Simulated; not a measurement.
Values are calculated unless marked as measured or tabulated.
Charge is removed step by step from the 6p level of Lr, starting from [Rn] 5f14 7s2 7p1. Level of theory: scalar-relativistic Kohn-Sham, PBE, spin-unpolarised, spherical densities, point nucleus (a radial shooting solver on a logarithmic mesh with Libxc functionals).

removed (e)  E - E(0) (eV)  eigenvalue (eV)  E minus straight line (eV)
0                    0.000          -32.350                       0.000
0.25                 8.395          -34.964                      -1.027
0.5                 17.458          -37.693                      -1.386
0.75                27.215          -40.518                      -1.051
1                   37.689          -43.427                       0.000

Removing the whole electron costs 37.689 eV by Delta-SCF, against 32.350 eV from minus the eigenvalue at the starting occupation. Slater's transition state (half an electron removed) gives 37.693 eV. Integrating minus the eigenvalue over the occupation (Janak's theorem) gives 37.758 eV. In this scalar-relativistic scheme the density is built from large components alone, so the theorem holds only approximately. The mean slope of the eigenvalue, de/dn, is 11.1 eV per electron.

Time and hardware: 5 timed runs behind this took 0.2 to 0.21 s of wall time each (median 0.21 s), on one thread (processor not recorded).
